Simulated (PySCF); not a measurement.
**Relativistic terms along the 2-electron series**

Hartree-Fock calculated with PySCF 2.14 for the closed shells 1s1/2, each ion in its own even-tempered s, p basis with a Gaussian nucleus. DC is four-component Dirac-Coulomb; Gaunt and Breit enter at first order (for levels, after relaxing the spinors in their mean field); X2C-1e keeps the bare 1/r₁₂; QED is absent.

| ion | E(DC) (hartree) | DC − non-relativistic (hartree) | X2C-1e − DC (hartree) | Gaunt (hartree) | Breit (hartree) |
| --- | --- | --- | --- | --- | --- |
| Al¹¹⁺ | -161.342 | -0.3557 | 0.01355 | 0.02724 | 0.02724 |
| Cr²²⁺ | -565.424 | -4.315 | 0.08807 | 0.1785 | 0.1785 |
| Br³³⁺ | -1223.332 | -20.11 | 0.2777 | 0.5665 | 0.5665 |
| Ag⁴⁵⁺ | -2247.364 | -67.68 | 0.6873 | 1.405 | 1.405 |
| Ce⁵⁶⁺ | -3490.688 | -163.0 | 1.333 | 2.705 | 2.705 |
| Tm⁶⁷⁺ | -5059.374 | -341.7 | 2.352 | 4.691 | 4.691 |
| Hg⁷⁸⁺ | -7002.475 | -652.9 | 3.924 | 7.578 | 7.578 |
| Bk⁹⁵⁺ | -10927.255 | -1580 | 8.233 | 14.54 | 14.54 |
| Hs¹⁰⁶⁺ | -14268.452 | -2674 | 13.33 | 21.42 | 21.42 |

Question: With what power of Z does each term grow between Z = 24 and Z = 108?

Answer: DC − non-relativistic: 4.27; X2C-1e − DC: 3.34; Gaunt: 3.18; Breit: 3.18. One-electron relativistic terms scale as Z⁴α² at low Z and faster as Zα grows; two-electron ones (picture change, Gaunt, Breit) as Z³α².

Time and hardware: 9 timed runs behind this took 42 s to 2.2 min of wall time each (median 1.7 min), on one thread of various AMD EPYC, Arm Neoverse and Intel Xeon processors. The hosts were shared, so the times are rough.
